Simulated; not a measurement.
```yaml
crystal:
  periodic: [false, false, false]
  atoms:
    - {symbol: Cu, position_ang: [-0.034060, 0.048263, -2.510939]}
    - {symbol: N, position_ang: [-0.050067, 0.053046, -0.659648]}
    - {symbol: C, position_ang: [-0.797479, 0.769502, 0.208555]}
    - {symbol: C, position_ang: [-0.465382, 0.439584, 1.540481]}
    - {symbol: C, position_ang: [0.534564, -0.525428, 1.437799]}
    - {symbol: N, position_ang: [0.749002, -0.723468, 0.109152]}
    - {symbol: H, position_ang: [-1.534576, 1.484109, -0.173217]}
    - {symbol: H, position_ang: [-0.896514, 0.849844, 2.458538]}
    - {symbol: H, position_ang: [1.100574, -1.077093, 2.195585]}
    - {symbol: H, position_ang: [1.407795, -1.356642, -0.346259]}
    - {symbol: F, position_ang: [-0.013858, 0.038283, -4.260067]}
basis:
  gaussian: {orbitals: def2-TZVPD, initial_orbitals: start.molden}
total_charge: -1
magnetization: {spin_polarized: true, initial_magnetization: 1}
hamiltonian: {xc: {name: wB97M-V}}
scf: {omitted_lower_state_checks: [starts]}
output: {orbitals: {seedname: orbitals}}
```

The file start.molden holds the orbitals of an earlier run on this structure, at another level or in another basis.

```sh
$ dft run in.yaml --threads 4 --pin off --events-out ev --progress --plain --max-ram 4787MiB
```

(1) Does this run fit into the memory that it is given?

Answers

(1) No. It has 309 basis functions, and the program plans for 5.07 GiB where 4.67 GiB are given.

Cost: the wB97M-V/def2-TZVPD single point behind this (11 atoms in its input) lasted 4.5 s of wall time on 4 threads of Intel Xeon at 2.7 GHz. The host was shared, so the time is rough. The program was a development build.
